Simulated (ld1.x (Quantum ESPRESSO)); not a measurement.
**Po (Z = 84), RRKJ: configuration errors across variants**

ld1.x (Quantum ESPRESSO) 7.5 input, shortened:

```
&input
   title='Po', zed=84., rel=1, dft='PBESOL', iswitch=3,
   config='[Xe] 4f14 5d10 6s2 6p3.5'
 /
 &inputp
   pseudotype=2, tm=.false., lloc=0,
   nlcc=.true., rcore=0.90
 /
2
6P  2  1   3.50   0.00  1.90  1.90  0.0
6S  1  0   2.00   0.00  1.80  1.80  0.0
 &test
   configts(1)='6s2 6p3.5'
 /
```

All-electron excitation energies from the reference (eV): (1) 6s2 6p4 -3.702; (2) 6s2 6p3 5.545; (3) 6s2 6p2 22.595; (4) 6s1 6p5 7.790; (5) 6s2 6p4.3 -5.094; (6) 6s2 6p1 48.161; (7) 6s0 6p6 19.609.

A true bound ghost makes a file unfit for plane-wave use even where its test errors are small: the radial tests pick states by their node count and pass the ghost by.

Errors AE − PS in meV (a dash: test not solved or not reliable):

| change | (1) | (2) | (3) | (4) | (5) | (6) | (7) | bound ghosts |
| --- | --- | --- | --- | --- | --- | --- | --- | --- |
| base | +1.0 | -4.3 | -38 | -20 | +1.0 | -145 | -90 | d |
| core correction none | +1.2 | -3.6 | -24 | +5.7 | +1.3 | -63 | +32 | d |
| core correction a·sin(br)/r model core inside 0.78 bohr | +1.1 | -4.2 | -38 | -20 | +1.0 | -145 | -90 | d |
| core correction a·sin(br)/r model core inside 1.04 bohr | +1.0 | -4.2 | -38 | -20 | +1.0 | -145 | -90 | d |
| core correction a·sin(br)/r model core inside 1.40 bohr | +1.0 | -4.2 | -38 | -21 | +1.0 | -145 | -91 | d |
| core correction a·sin(br)/r model core inside 1.62 bohr | +1.0 | -4.3 | -38 | -20 | +0.9 | -147 | -90 | d |
| core correction a·sin(br)/r model core inside 1.94 bohr | +0.9 | -4.5 | -42 | -15 | +0.6 | -163 | -67 | d |
| core correction a·sin(br)/r model core inside 2.08 bohr | +0.7 | -4.8 | -45 | -12 | +0.3 | -174 | -52 | d |

**Question.** Give the same row for: core correction a·sin(br)/r model core inside 1.24 bohr.

**Answer.** +1.0, -4.2, -38, -20, +1.0, -145, -90; bound ghosts: d.

Cost: 9 timed runs behind this took 1.2 to 2.9 s of wall time each (median 1.2 s), on one thread (processor not recorded).
